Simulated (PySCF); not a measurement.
[RaOF]− at several levels of theory

Computed with PySCF 2.14.0 (density fitting, no spin-orbit coupling) at the geometry relaxed with PBE0:

```xyz
3
[RaOF]− (singlet)
Ra   -0.0015    0.0000   -0.4305
O     1.7650    0.0000    0.9088
F    -1.9276    0.0000    0.9915
```

| level | basis | state | HOMO (eV) | gap (eV) | charge on Ra1 (e) | dipole about the centre of mass (D) | largest force component (eV/Å) |
| --- | --- | --- | --- | --- | --- | --- | --- |
| PBE0 | Ra CRENBL with ECP78, O def2-SVP, F def2-SVP | singlet | 0.19 | 1.84 | 0.39 | 8.20 | 0.02 |
| TPSSh | the same | singlet | 0.70 | 1.18 | 0.34 | 7.34 | 0.29 |
| PBE0 | Ra CRENBL with ECP78, O def2-TZVP, F def2-TZVP | singlet | 0.15 | 1.86 | 0.78 | 9.06 | 0.40 |

Charges are Mulliken's, which hang on the basis. The relaxation used the grid (50, 194), these runs (75, 302) or, all-electron (x2c bases, spin-free X2C Hamiltonian), (99, 590).

**Question.** What does CAM-B3LYP with Ra CRENBL with ECP78, O def2-SVP, F def2-SVP give here?

**Answer.** state singlet, HOMO (eV) -0.82, gap (eV) 3.35, charge on Ra1 (e) 0.39, dipole about the centre of mass (D) 9.40, largest force component (eV/Å) 0.11. Time: 1.6 s on 2 threads of Arm Neoverse V2, with other jobs on the host, from an already converged density.

In the first row's basis the gap widens with exact exchange: 1.2 to 1.8 eV for TPSSh, PBE0 (a fixed share); 3.4 eV for CAM-B3LYP (rising or full at long range).

The gap of the closed shell is small, and it wasn't tested for a lower spin-broken solution at this geometry.

Small gap, closed shell not tested for a spin-broken solution: TPSSh, PBE0 (small-core/TZVP).

The highest filled level of some runs lies above zero, as often for anions with such functionals and bases.
